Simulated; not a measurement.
Isomers of C3H7FGe, relaxed with PBE0-D4/def2-TZVP; electronic energies, one conformer each and not always the lowest. Functionals use def2-TZVPP; CBS adds triple-zeta CCSD(T) − MP2 to the MP2 limit of def2-TZVPP and def2-QZVPP.

Outer-core shells of Ge are correlated without core-valence functions. Scalar relativity is left out up to krypton. Spin–orbit coupling is left out.

(1) Order them by energy at frozen-core CCSD(T)/CBS, lowest first. (Estimate.)
A. `C/C(F)=[CH]/[GeH3]`
B. `[F][GeH]1[CH2]C[CH2]1`
C. `C[C]1(F)[CH2][GeH2]1`
D. `C=[C](C)[GeH2][F]`
E. `C/[C]([GeH3])=C\F`
F. `C[CH](C)[Ge][F]`
G. `F[C@H]1C[C@@H]1[GeH3]`

(2) How do B2PLYP, MP2/CBS(def2), ωB97M-V, r2SCAN-D4 place them (kJ/mol, against `C[CH](C)[Ge][F]`)? (Estimate.)

Answers

(1) F (0.0 kJ/mol), B (7.9 kJ/mol), D (27.2 kJ/mol), A (141.3 kJ/mol), E (157.1 kJ/mol), G (202.1 kJ/mol), C (211.6 kJ/mol).

(2) The program gave:
```tsv
isomer	B2PLYP	MP2/CBS(def2)	ωB97M-V	r2SCAN-D4
`C=[C](C)[GeH2][F]`	24.3	27.3	35.0	21.7
`F[C@H]1C[C@@H]1[GeH3]`	202.0	201.9	197.8	184.1
`C[C]1(F)[CH2][GeH2]1`	218.9	210.7	217.6	196.7
`C/C(F)=[CH]/[GeH3]`	135.2	149.1	140.0	123.4
`[F][GeH]1[CH2]C[CH2]1`	14.1	-1.6	14.7	3.0
`C/[C]([GeH3])=C\F`	153.7	164.3	159.3	143.3
```

Wall-clock times of runs on species here (12 atoms): PBE0-D4/def2-TZVPP single point (7 runs), 3.3 to 4 s each; CCSD(T)/def2-TZVPP single point (7 runs), 3.9 to 6.5 min each. They ran on 4 threads of Arm Neoverse V1 or Intel Xeon Platinum 8488C (where recorded). Some hosts were shared with other jobs. The program was a development build.
